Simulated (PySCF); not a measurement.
**Static response to an electric field**

Compound: W(NMe3)(CO)5, C8H9NO5W (singlet state).
Geometry (PBE0-D3(BJ)/def2-SVP, Å), atoms numbered from 1 in this order:
```
atom  x, y, z in Å
W1    -0.0261    0.0128   -1.3533
N2     0.0031   -0.0046    1.0482
C3     0.3199    1.3321    1.5662
C4    -1.3048   -0.4197    1.5716
C5     1.0204   -0.9470    1.5329
H6     0.3670    1.3240    2.6717
H7    -0.4501    2.0472    1.2506
H8     1.2892    1.6642    1.1710
H9    -2.0755    0.2971    1.2613
H10   -1.5674   -1.4096    1.1757
H11   -1.2879   -0.4677    2.6769
H12    0.8016   -1.9586    1.1685
H13    2.0120   -0.6530    1.1667
H14    1.0400   -0.9637    2.6389
C15   -0.0096   -0.0161   -3.3418
O16    0.0040   -0.0371   -4.4941
C17    2.0291    0.0825   -1.3978
O18    3.1736    0.1299   -1.4715
C19   -2.0808   -0.0212   -1.4492
O20   -3.2230   -0.0312   -1.5584
C21   -0.0882    2.0661   -1.4649
O22   -0.1307    3.2066   -1.5832
C23    0.0069   -2.0439   -1.3813
O24    0.0196   -3.1898   -1.4448
```

Level: CAM-B3LYP/def2-SVPD (PySCF), static field, nuclei fixed, core orbitals frozen in the response. The polarisability tensor in these axes (au):

```
x   178.61   0.15   1.11
y     0.15 178.61  -1.31
z     1.11  -1.31 162.44
```

Q: What are the eigenvalues, a third of the trace, and Δα (Δα² = ½Σ(αi − αj)² over the three pairs)?

A: Principal values 162.25, 178.64 and 178.76 au; mean 173.22 au = 25.67 Å³ = 28.56 × 10⁻⁴⁰ C²·m²/J; Δα = 16.45 au (9 % of the mean).

Q: What is the dipole moment, and where does it point?

A: (0.05, -0.02, 6.68) D, 6.68 D in size, pointing from the negative to the positive side. Measured along this direction, the outermost atoms are O16 at the negative end and H6, H11 and H14 at the positive end.

Q: Sum over states: ᾱ = Σ f/ω², ω in Eh. What share falls to these 10 lowest TDDFT singlets (eV, f)? 3.03, 0.0133; 3.04, 0.0157; 3.10, 0.0025; 3.36, 0.0000; 3.44, 0.0000; 3.69, 0.0000; 3.72, 0.0087; 3.95, 0.0010; 3.95, 0.0011; 4.19, 0.0000.

A: They add up to 3.09 au, 1.8 % of the 173.22 au; the largest single term is 1.25 au, from the state at 3.04 eV. Terms in order: 1.08, 1.25, 0.19, 0.00, 0.00, 0.00, 0.47, 0.05, 0.05, 0.00 au. Higher excitations give the rest. The strengths listed sum to 0.042.

Q: Find the Langevin capture rate constant for H3+ (3.023 u) meeting this molecule (382.999 u), k = 2.342 × 10⁻⁹ cm³/s × √(α in Å³ / reduced mass in u).

A: The reduced mass is 3.00 u, so k = 6.85 × 10⁻⁹ cm³/s. The formula leaves out the permanent dipole, which adds to the capture rate.

Q: In a dilute gas of rigid molecules at 350 K, how does the orientational term μ²/3kT compare with the electronic polarisability?

A: In Gaussian units μ²/3kT = 307.43 Å³ against 25.67 Å³, a ratio of 11.98; the Debye molar polarisation (4π/3)N_A(α + μ²/3kT) is 840.3 cm³/mol, leaving out the vibrational part.

Q: What depolarisation ratio follows for Rayleigh scattering of linearly polarised light, taking the static tensor?

A: ρ = 3Δα²/(45ᾱ² + 4Δα²) = 811.4/(1350199 + 1081.9) ≈ 0.000601.

Q: What molar refraction does this α imply?

A: Lorentz–Lorenz: R = (4π/3)N_A α = 2.5225 cm³/(mol·Å³) × 25.67 Å³ = 64.7 cm³/mol, in the limit of long wavelengths.

Isolated species at its PBE0-D3(BJ)/def2-SVP geometry, gas phase. Atoms past krypton carry effective core potentials; spin–orbit coupling is left out.

Timing: the TDDFT CAM-B3LYP/def2-SVPD run behind this (24 atoms in its input) took 4.8 min of wall time on 2 threads of Intel Xeon Platinum 8259CL, with a peak memory of 3.9 GiB. The host was shared with other jobs.
